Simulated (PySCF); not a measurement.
**Calculated properties of `FC(F)(F)c1ccc(S)s1`**

Compound: C₅H₃F₃S₂.
Structure used (GFN2-xTB), in Å, numbered top down from 1:
```
atom  x, y, z in Å
F1    -2.976   -0.415    0.362
C2    -2.128    0.618    0.260
F3    -2.342    1.397    1.337
F4    -2.534    1.343   -0.800
C5    -0.721    0.161    0.145
C6    -0.265   -1.124    0.136
C7     1.133   -1.205    0.013
C8     1.722    0.025   -0.070
S9     3.436    0.331   -0.231
S10    0.564    1.313    0.002
H11   -0.913   -1.978    0.216
H12    1.684   -2.126   -0.013
H13    3.337    1.660   -0.253
```

Structural features include: aromatic ring with sulfur, thiol, CF3 group and C–F bond.

**GFN2-xTB geometry**

```yaml
Point_group_of_the_GFN2-xTB_geometry: Cs
Rotational_constants_A_B_C_of_the_GFN2-xTB_geometry: 2.664, 0.525, 0.475 GHz
```

**PBE0/def2-SVPD ground state and vertical TDDFT (core frozen in the response) (PySCF)**

```yaml
Dipole_moment: 2.54 D
HOMO_energy: -6.77 eV
LUMO_energy: -1.46 eV
HOMO–LUMO_gap: 5.31 eV
Lowest_singlet_excitation: 4.51 eV (275 nm, f = 0.000)
Strongest_line_among_the_6_lowest_singlet_transitions: S2 at 4.64 eV (267 nm, f = 0.230)
Lowest_triplet_excitation_Tamm–Dancoff: 3.17 eV
Static_isotropic_polarisability: 99.7 au
Electronic_spatial_extent_⟨r²⟩_about_the_centre_of_nuclear_charge: 2144 bohr²
```

PBE0/pcSseg-1 ground state and GIAO shieldings, non-relativistic (PySCF):

```yaml
Lowest_Hirshfeld_atomic_charge: -0.11 e on F3/F4
Highest_Hirshfeld_atomic_charge: +0.25 e on C2
13C_chemical_shifts_computed_TMS_as_zero_by_class: 150.8 (C8), 136.1 (C5), 135.8 (C6), 131.1 (C2), 126.3 (C7) ppm
1H_chemical_shifts_computed_TMS_as_zero_by_class: 7.42 (H11), 6.79 (H12), 4.22 (H13) ppm
Isotropic_shieldings_of_nuclei_other_than_C_and_H_by_class: 241 (F1/F3/F4), 256 (S10), 521 (S9) ppm
Mayer_bond_orders_between_heavy_atoms: F1–C2 1.00, C2–F3 1.00, C2–F4 1.00, C2–C5 0.99, C5–C6 1.54, C6–C7 1.29, C7–C8 1.50, C8–S9 1.07, C8–S10 1.12, S10–C5 1.10
```

Monoisotopic mass (most abundant isotopes): 183.9628 u.

The largest Löwdin shares of the HOMO are 0.36 on S9, 0.18 on C5, 0.16 on C8 and 0.12 on C7. The polarisability is 14.77 Å³ as a volume (1 au = 0.148185 Å³), or 1.08 au for each of the 92 electrons. The 6 singlets span 4.51 to 6.03 eV, and their oscillator strengths add up to 0.29. With B = h/(8π²I), that is 505.379 GHz u Å² over I, the principal moments of inertia are 189.7, 962.3 and 1064.5 u Å² (most abundant isotopes); the inertial defect Ic − Ia − Ib is -87.5 u Å² (zero for a rigid planar frame, negative otherwise).

The structure is a single GFN2-xTB conformer in the gas phase; no vibrational or solvent corrections. NMR classes are plain means over equivalent atoms (diastereotopic ones count apart unless rotation or inversion swaps them), as if these changed places fast; in this geometry the members of some classes differ.

Wall-clock times with 13 atoms in the input: PBE0/pcSseg-1 NMR shielding, 63 s; TDDFT PBE0/def2-SVPD, 98 s. They ran on one thread of Arm Neoverse N1. Each time covers all that its run computed. The hosts were shared with other jobs, which can slow a run.
